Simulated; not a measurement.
Spin polarisation of the 6d2 shell in Rf. Start: [Rn] 5f14 6d(up 1, down 1) 7s2; electrons of 6d are moved from spin down to spin up, other shells keep equal spins. All-electron calculation, scalar-relativistic Kohn-Sham, r2SCAN, spin-polarised, spherical densities, finite nucleus; meta-GGA in the generalised Kohn-Sham scheme; Fermi nuclear charge, rms radius of each element as measured or else 0.836 A^(1/3) + 0.57 fm. Program: a radial shooting solver on a logarithmic mesh with Libxc functionals. Estimate the energy gained and the exchange splitting at a moment of 2 Bohr magnetons.

Answer. At moment 2 the spin-polarisation energy is -0.678 eV and the 6d exchange splitting 1.367 eV, that is 0.683 eV per Bohr magneton; E = -I m^2/4 would give I = 0.678 eV.

Time and hardware: of two timed runs behind this, the shorter took 0.44 s of wall time and the longer 0.45 s, on one thread (processor not recorded).
